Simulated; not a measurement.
Results of a calculation; reference values are marked as such.
Question: All-electron atom: Pu I in [Rn] 5f6 7s2. Code: a radial shooting solver on a logarithmic mesh with Libxc functionals. Model: non-relativistic Kohn-Sham, LDA (Slater exchange, Perdew-Wang correlation), spin-unpolarised, spherical densities, point nucleus; relativity is left out, which matters for an element this heavy. Some entries of the table are withheld. Estimate them.

orbital,occ.,eigenvalue (Ry),<r> (bohr)
1s,2,-7716.061,0.01609
2s,2,-1343.932,0.06729
2p,6,-1301.516,0.05671
3s,2,-340.7380,0.1673
3p,6,-319.8257,0.1585
3d,10,-280.6311,0.1372
4s,2,-86.54490,0.3558
4p,6,-76.82038,0.3548
4d,10,-58.63478,0.3500
4f,14,-33.36271,0.3351
5s,2,-18.64719,0.7303
5p,6,-14.83212,0.7603
5d,10,-8.14049,(1)
6s,2,-2.58494,1.656
6p,6,-1.55267,(2)
5f,6,(3),1.255
7s,2,-0.24502,4.758

Answer: 
(1) 5d <r> (bohr): 0.8430
(2) 6p <r> (bohr): 1.881
(3) 5f eigenvalue (Ry): -0.61565

Time and hardware: the calculation behind this needed 3.4 s of wall time on one thread (processor not recorded).
